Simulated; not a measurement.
Species: Ac+. Configuration: [Rn] 7s2. Method: Dirac Kohn-Sham, BLYP, spin-unpolarised, spherical densities, point nucleus; computed with a radial shooting solver on a logarithmic mesh with Libxc functionals.

X-ray form factor f0, the Fourier transform of the density (f0(0) = 88):

| sin(theta)/lambda (1/angstrom) | f0 (electrons) |
|---|---|
| 0.05 | 86.483 |
| 0.1 | 82.865 |
| 0.15 | 78.610 |
| 0.2 | 74.366 |
| 0.25 | 70.274 |
| 0.3 | 66.405 |
| 0.4 | 59.513 |
| 0.5 | 53.646 |
| 0.6 | 48.554 |
| 0.8 | 40.232 |
| 1 | 33.907 |
| 1.25 | 27.792 |
| 1.5 | 23.018 |
| 2 | 16.904 |

Run time: the run behind this took 0.18 s of wall time on one thread of Arm Neoverse V2. The host was shared, so the time is rough.
